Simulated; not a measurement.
Relaxation of Ge2H10Si2 (drawn as [SiH3][SiH2][GeH2][GeH3]). Method: PBE/def2-TZVP, restricted as run.

Input:
```yaml
crystal:
  periodic: [false, false, false]
  atoms:
    - { symbol: Ge, position_ang: [-0.5218, 0.7082, 1.3196] }
    - { symbol: Si, position_ang: [1.173, 1.0894, -0.2048] }
    - { symbol: Si, position_ang: [1.8174, -0.8634, -1.0727] }
    - { symbol: Ge, position_ang: [-2.2906, -0.4762, 0.2275] }
    - { symbol: H, position_ang: [-1.0524, 2.061, 1.8586] }
    - { symbol: H, position_ang: [0.024, -0.1475, 2.4908] }
    - { symbol: H, position_ang: [2.3101, 1.731, 0.4713] }
    - { symbol: H, position_ang: [0.6765, 1.9611, -1.2796] }
    - { symbol: H, position_ang: [0.6726, -1.4951, -1.7454] }
    - { symbol: H, position_ang: [2.8982, -0.6364, -2.0433] }
    - { symbol: H, position_ang: [2.2958, -1.74, 0.0064] }
    - { symbol: H, position_ang: [-3.438, -0.7382, 1.2359] }
    - { symbol: H, position_ang: [-1.7461, -1.8255, -0.3068] }
    - { symbol: H, position_ang: [-2.8187, 0.3717, -0.9575] }
basis:
  gaussian: { orbitals: def2-TZVP }
hamiltonian:
  xc: pbe
magnetization:
  spin_polarized: false
relax:
  f_tol: 0.004
  max_steps: 150
  escape_saddle: false
```

Output:

```
[...]
relax step  10: F+E_penalty+E_count = -128929.31929026 eV  Δ(F+E_penalty+E_count) = -1.898e-5 eV  max|allowed force component| = 5.396e-3 eV/Å  Δτ_max = 0.0061 Å  (23 SCF iters, accepted)
these checks for a lower state are left out or cut short: starts, cluster_reference, orbital_swaps, neighbouring_geometries, increment
integrals: 0.23 GiB planned
1660 factors; their error is unknown
mean field: 1.19 GiB planned
mean field -128929.31934061 eV, -4738.0650943361 hartree, gradient 1.7e-5 eV, S^2 0.000000; 0 other end points of the search recorded, 0 dependent functions left out
the calculation of the forces begins
reference -128929.31939959 eV, -4738.0650965036 hartree; 51, 51 occupied and 179, 179 virtual orbitals, 1660 factors
relax step  11: F+E_penalty+E_count = -128929.31934061 eV  Δ(F+E_penalty+E_count) = -5.035e-5 eV  max|allowed force component| = 1.613e-2 eV/Å  Δτ_max = 0.0177 Å  (28 SCF iters, accepted)
these checks for a lower state are left out or cut short: starts, cluster_reference, orbital_swaps, neighbouring_geometries, increment
integrals: 0.23 GiB planned
1660 factors; their error is unknown
mean field: 1.19 GiB planned
mean field -128929.31939619 eV, -4738.0650963784 hartree, gradient 1.7e-5 eV, S^2 0.000000; 0 other end points of the search recorded, 0 dependent functions left out
the calculation of the forces begins
reference -128929.31945521 eV, -4738.0650985474 hartree; 51, 51 occupied and 179, 179 virtual orbitals, 1660 factors
relax step  12: F+E_penalty+E_count = -128929.31939619 eV  Δ(F+E_penalty+E_count) = -5.557e-5 eV  max|allowed force component| = 2.070e-2 eV/Å  Δτ_max = 0.0202 Å  (28 SCF iters, accepted)
these checks for a lower state are left out or cut short: starts, cluster_reference, orbital_swaps, neighbouring_geometries, increment
integrals: 0.23 GiB planned
1660 factors; their error is unknown
mean field: 1.19 GiB planned
mean field -128929.31946699 eV, -4738.0650989804 hartree, gradient 1.9e-5 eV, S^2 0.000000; 0 other end points of the search recorded, 0 dependent functions left out
the calculation of the forces begins
reference -128929.31952606 eV, -4738.0651011511 hartree; 51, 51 occupied and 179, 179 virtual orbitals, 1660 factors
relax step  13: F+E_penalty+E_count = -128929.31946699 eV  Δ(F+E_penalty+E_count) = -7.080e-5 eV  max|allowed force component| = 2.147e-2 eV/Å  Δτ_max = 0.0294 Å  (27 SCF iters, accepted)
these checks for a lower state are left out or cut short: starts, cluster_reference, orbital_swaps, neighbouring_geometries, increment
integrals: 0.23 GiB planned
1660 factors; their error is unknown
mean field: 1.19 GiB planned
mean field evaluation 96: about -128929.3588 eV, gradient 1.6e-3 eV
mean field -128929.31950565 eV, -4738.0651004011 hartree, gradient 1.7e-5 eV, S^2 0.000000; 0 other end points of the search recorded, 0 dependent functions left out
the calculation of the forces begins
reference -128929.31956476 eV, -4738.0651025733 hartree; 51, 51 occupied and 179, 179 virtual orbitals, 1660 factors
relax step  14: F+E_penalty+E_count = -128929.31950565 eV  Δ(F+E_penalty+E_count) = -3.866e-5 eV  max|allowed force component| = 1.494e-2 eV/Å  Δτ_max = 0.0211 Å  (28 SCF iters, accepted)
these checks for a lower state are left out or cut short: starts, cluster_reference, orbital_swaps, neighbouring_geometries, increment
integrals: 0.23 GiB planned
1660 factors; their error is unknown
mean field: 1.19 GiB planned
mean field -128929.31935127 eV, -4738.0650947278 hartree, gradient 1.9e-5 eV, S^2 0.000000; 0 other end points of the search recorded, 0 dependent functions left out
the calculation of the forces begins
reference -128929.31941047 eV, -4738.0650969034 hartree; 51, 51 occupied and 179, 179 virtual orbitals, 1660 factors
relax step  15: F+E_penalty+E_count = -128929.31935127 eV  Δ(F+E_penalty+E_count) = +1.544e-4 eV  max|allowed force component| = 3.289e-2 eV/Å  Δτ_max = 0.0512 Å  (27 SCF iters, rejected (line search))
these checks for a lower state are left out or cut short: starts, cluster_reference, orbital_swaps, neighbouring_geometries, increment
integrals: 0.23 GiB planned
1660 factors; their error is unknown
mean field: 1.19 GiB planned
mean field -128929.31951114 eV, -4738.0651006030 hartree, gradient 1.7e-5 eV, S^2 0.000000; 0 other end points of the search recorded, 0 dependent functions left out
the calculation of the forces begins
reference -128929.31957028 eV, -4738.0651027763 hartree; 51, 51 occupied and 179, 179 virtual orbitals, 1660 factors
relax step  16: F+E_penalty+E_count = -128929.31951114 eV  Δ(F+E_penalty+E_count) = -5.494e-6 eV  max|allowed force component| = 1.378e-2 eV/Å  Δτ_max = 0.0216 Å  (27 SCF iters, accepted)
these checks for a lower state are left out or cut short: starts, cluster_reference, orbital_swaps, neighbouring_geometries, increment
integrals: 0.23 GiB planned
1660 factors; their error is unknown
mean field: 1.19 GiB planned
mean field -128929.31955408 eV, -4738.0651021810 hartree, gradient 2.6e-5 eV, S^2 0.000000; 0 other end points of the search recorded, 0 dependent functions left out
the calculation of the forces begins
reference -128929.31961324 eV, -4738.0651043549 hartree; 51, 51 occupied and 179, 179 virtual orbitals, 1660 factors
relax step  17: F+E_penalty+E_count = -128929.31955408 eV  Δ(F+E_penalty+E_count) = -4.294e-5 eV  max|allowed force component| = 1.417e-2 eV/Å  Δτ_max = 0.0097 Å  (22 SCF iters, accepted)
these checks for a lower state are left out or cut short: starts, cluster_reference, orbital_swaps, neighbouring_geometries, increment
integrals: 0.23 GiB planned
1660 factors; their error is unknown
mean field: 1.19 GiB planned
mean field -128929.31959116 eV, -4738.0651035436 hartree, gradient 1.9e-5 eV, S^2 0.000000; 0 other end points of the search recorded, 0 dependent functions left out
the calculation of the forces begins
reference -128929.31965030 eV, -4738.0651057170 hartree; 51, 51 occupied and 179, 179 virtual orbitals, 1660 factors
relax step  18: F+E_penalty+E_count = -128929.31959116 eV  Δ(F+E_penalty+E_count) = -3.708e-5 eV  max|allowed force component| = 4.737e-3 eV/Å  Δτ_max = 0.0072 Å  (22 SCF iters, accepted)
these checks for a lower state are left out or cut short: starts, cluster_reference, orbital_swaps, neighbouring_geometries, increment
integrals: 0.23 GiB planned
1660 factors; their error is unknown
mean field: 1.19 GiB planned
mean field evaluation 128: about -128929.3589 eV, gradient 6.6e-2 eV
mean field -128929.31959539 eV, -4738.0651036988 hartree, gradient 2.3e-5 eV, S^2 0.000000; 0 other end points of the search recorded, 0 dependent functions left out
the calculation of the forces begins
reference -128929.31965453 eV, -4738.0651058722 hartree; 51, 51 occupied and 179, 179 virtual orbitals, 1660 factors
relax step  19: F+E_penalty+E_count = -128929.31959539 eV  Δ(F+E_penalty+E_count) = -4.223e-6 eV  max|allowed force component| = 3.912e-3 eV/Å  Δτ_max = 0.0011 Å  (19 SCF iters, accepted)
integrals: 0.23 GiB planned
1660 factors; their error is unknown
mean field: 1.19 GiB planned
mean field -128929.31959539 eV, -4738.0651036988 hartree, gradient 2.3e-5 eV, S^2 0.000000; 1 other end points of the search recorded, 0 dependent functions left out
the calculation of the forces begins
reference -128929.31965453 eV, -4738.0651058722 hartree; 51, 51 occupied and 179, 179 virtual orbitals, 1660 factors
Total energy: -128929.31965453 eV, -4738.0651058722 hartree
Atom 0 at    -0.570590     0.680011     1.331330 Å, force    -0.000506     0.000902     0.001455 eV/Å
Atom 1 at     1.195039     1.097779    -0.234160 Å, force     0.001692    -0.000235    -0.001537 eV/Å
Atom 2 at     2.037349    -0.902200    -1.130928 Å, force    -0.003415    -0.002808    -0.000751 eV/Å
Atom 3 at    -2.481737    -0.425758     0.290462 Å, force    -0.000392    -0.002445     0.001703 eV/Å
Atom 4 at    -1.044562     2.015786     1.964825 Å, force     0.000740    -0.001643    -0.001063 eV/Å
Atom 5 at    -0.042032    -0.213921     2.484690 Å, force    -0.000580     0.000649    -0.000491 eV/Å
Atom 6 at     2.299863     1.853492     0.442255 Å, force    -0.000712    -0.000083    -0.000252 eV/Å
Atom 7 at     0.661234     1.957505    -1.340612 Å, force     0.000326    -0.000518     0.000677 eV/Å
Atom 8 at     0.944342    -1.649991    -1.829361 Å, force     0.003912     0.002117     0.002035 eV/Å
Atom 9 at     3.134384    -0.632662    -2.113378 Å, force    -0.001094     0.000229     0.001248 eV/Å
Atom 10 at     2.578257    -1.767441    -0.035768 Å, force    -0.000577     0.001093    -0.001588 eV/Å
Atom 11 at    -3.621692    -0.631084     1.317711 Å, force     0.001194    -0.000127    -0.000837 eV/Å
Atom 12 at    -2.066308    -1.809445    -0.265674 Å, force     0.000146     0.001659     0.000140 eV/Å
Atom 13 at    -3.023546     0.428029    -0.881392 Å, force    -0.000735     0.001210    -0.000739 eV/Å
Dipole moment:     0.015954     0.014350    -0.002282 e Å
```

Vibrations at the relaxed geometry, end of the output:

```
Atom 6 at     2.299863     1.853492     0.442254 Å, force    -0.000708    -0.000076    -0.000265 eV/Å
Atom 7 at     0.661234     1.957505    -1.340612 Å, force     0.000319    -0.000530     0.000668 eV/Å
Atom 8 at     0.944342    -1.649991    -1.829361 Å, force     0.003907     0.002122     0.002028 eV/Å
Atom 9 at     3.134384    -0.632662    -2.113378 Å, force    -0.001105     0.000201     0.001232 eV/Å
Atom 10 at     2.578257    -1.767441    -0.035768 Å, force    -0.000598     0.001096    -0.001574 eV/Å
Atom 11 at    -3.621692    -0.631084     1.317711 Å, force     0.001215    -0.000129    -0.000854 eV/Å
Atom 12 at    -2.066308    -1.809445    -0.265674 Å, force     0.000173     0.001665     0.000118 eV/Å
Atom 13 at    -3.023546     0.428029    -0.881391 Å, force    -0.000723     0.001207    -0.000737 eV/Å
Dipole moment:     0.015953     0.014348    -0.002280 e Å
Vibrations: 23.78 57.62 68.44 91.53 102.28 247.29 288.38 322.26 325.30 414.21 416.93 431.50 489.17 507.46 600.62 618.94 659.31 698.17 768.23 826.03 839.45 850.52 851.40 886.03 906.36 908.69 2047.07 2060.41 2069.12 2085.73 2088.15 2135.06 2147.48 2150.46 2164.39 2166.74 cm⁻¹, zero-point energy 2.127228 eV
```

Outcome: the intended bonds are there; minimum. Another start of this set ends 3.49 kcal/mol lower at this level ([SiH3][GeH]([SiH3])[GeH3]; Cs). Bonds are judged by distance (1.2 times the sum of covalent radii, 1.32 for bridging hydrogen, 1.5 where pieces are held stiffly; atoms across a flat four-ring of two O, N, S or halogen bridges, and doubly bridged s-block atoms, are not joined).
